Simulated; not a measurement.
Results of a calculation; reference values are marked as such.
Species: Pd I. Configuration: [Ar] 3d10 4s2 4p5 4d10 5s1 (not the ground configuration).

Code: a radial shooting solver on a logarithmic mesh with Libxc functionals. Model: scalar-relativistic Kohn-Sham, HCTH/407, spin-polarised, spherical densities, finite nucleus; open shells are filled with parallel spins first (spin-orbit coupling, left out, can overturn this in heavy ions); Fermi nuclear charge, rms radius 4.5318 fm.

Energy parts (eV):
| part | energy |
|---|---|
| total | -137342.607 |
| kinetic | 142435.516 |
| electron-nucleus | -331653.756 |
| Hartree | 55877.978 |
| exchange-correlation | -4002.345 |

Orbitals (lengths in bohr, moments of r in powers of bohr; r(90%) holds 90 % of the orbital's charge):
| orbital | occ. | eigenvalue (eV) | r(90%) |
|---|---|---|---|
| 1s up | 1 | -24164.45 | 0.0572 |
| 1s down | 1 | -24164.17 | 0.0572 |
| 2s up | 1 | -3538.507 | 0.214 |
| 2s down | 1 | -3538.306 | 0.214 |
| 2p up | 3 | -3175.567 | 0.196 |
| 2p down | 3 | -3175.282 | 0.196 |
| 3s up | 1 | -643.9438 | 0.558 |
| 3s down | 1 | -643.6867 | 0.558 |
| 3p up | 3 | -524.3652 | 0.569 |
| 3p down | 3 | -524.0650 | 0.569 |
| 3d up | 5 | -334.1534 | 0.565 |
| 3d down | 5 | -333.8238 | 0.565 |
| 4s up | 1 | -91.1959 | 1.36 |
| 4s down | 1 | -89.7453 | 1.37 |
| 4p up | 3 | -56.7829 | 1.52 |
| 4p down | 2 | -55.4404 | 1.53 |
| 4d up | 5 | -8.2168 | 2.33 |
| 4d down | 5 | -7.1625 | 2.39 |
| 5s up | 1 | -4.6256 | 4.78 |

The highest occupied level is 5s up at -4.626 eV. The electron density at the nucleus is 1.358e+05 e/bohr^3 (large components only). Summed over all electrons, <r^2> = 49.02 bohr^2, which gives a Langevin (diamagnetic) susceptibility term of -38.8 x 10^-6 cm^3/mol. The spin density at the nucleus is 16.82 e/bohr^3 (1s -0.81, 2s 0.12, 3s 0.19, 4s 0.89, 5s 16.43). Spin moment in Bohr magnetons: 2. The density falls to 0.001 e/bohr^3 at r = 4.30 bohr.

Empty levels of this run are not shown, since the potential may be unsettled where no density lies.

The run behind this took 0.43 s (wall time) on one thread (processor not recorded).
